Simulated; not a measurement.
Results of a calculation; reference values are marked as such.
Isoelectronic series with 12 electrons, each ion in its NIST ground configuration. Code: a radial shooting solver on a logarithmic mesh with Libxc functionals. Model: scalar-relativistic Kohn-Sham, BLYP, spin-polarised, spherical densities, finite nucleus; Fermi nuclear charge, rms radius of each element as measured or else 0.836 A^(1/3) + 0.57 fm. Total energies (hartree) and mean radii <r> (bohr):

ion,configuration,E (hartree),3s,2p,2s,1s
Mg,[Ne] 3s2,-200.41782,3.136,0.6900,0.6980,0.1306
Ca8+,[Ne] 3s2,-658.41482,0.9989,0.3235,0.3612,0.07681
Ni16+,[Ne] 3s2,-1393.83838,0.6170,0.2118,0.2417,0.05407
Kr24+,[Ne] 3s2,-2413.65427,0.4461,0.1570,0.1806,0.04147
Ru32+,[Ne] 3s2,-3728.17679,0.3479,0.1244,0.1432,0.03342
Te40+,[Ne] 3s2,-5351.38597,0.2838,0.1027,0.1178,0.02779
Nd48+,[Ne] 3s2,-7301.7175,0.2383,0.08708,0.09935,0.02361
Er56+,[Ne] 3s2,-9603.1583,0.2041,0.07533,0.08519,0.02036
Os64+,[Ne] 3s2,-12287.2692,0.1773,0.06612,0.07389,0.01773
Po72+,[Ne] 3s2,-15395.6674,0.1555,0.05869,0.06456,0.01553
U80+,[Ne] 3s2,-18983.8249,0.1372,0.05255,0.05666,0.01365

Run times: 11 timed runs behind this took 0.07 to 0.13 s of wall time each (median 0.08 s), on one thread (processor not recorded).
